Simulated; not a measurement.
Results of a calculation; reference values are marked as such.
Correlation energies from several functionals, in hartree. Species: Pb4+ [Xe] 4f14 5d10; Ac+ [Rn] 7s2; Ru3+ [Kr] 4d5; Rb [Kr] 5s1; Mc [Rn] 5f14 6d10 7s2 7p3. Code: a radial shooting solver on a logarithmic mesh with Libxc functionals. Model: non-relativistic Kohn-Sham, exchange-only PBE, spin-polarised, spherical densities, point nucleus. Every spin shell is full or empty, so the densities are truly spherical. Functionals are evaluated on that one density, not self-consistently.

functional     Pb4+      Ac+     Ru3+       Rb       Mc
PW92        -8.3665  -9.2502  -3.9132  -3.3429  -12.514
VWN5        -8.4007  -9.2864  -3.9314  -3.3580  -12.562
PZ          -8.3737  -9.2618  -3.9047  -3.3410  -12.532
Chachiyo    -8.2784  -9.1531  -3.8560  -3.2953  -12.392
PBE         -4.9251  -5.4606  -2.1329  -1.7967  -7.6146
P86         -5.5238  -6.1477  -2.4155  -2.0476  -8.5126
OP (B88)    -4.2611  -4.6887  -1.9842  -1.7190  -6.3034
SCAN        -4.9277  -5.5083  -2.1203  -1.7970  -7.6662
r2SCAN      -4.9421  -5.5288  -2.1357  -1.8120  -7.6682
B95         -6.1362  -6.8181  -2.5937  -2.1613  -9.5368

Time and hardware: 5 timed runs behind this took 0.17 to 0.34 s of wall time each (median 0.23 s), on one thread (processor not recorded).
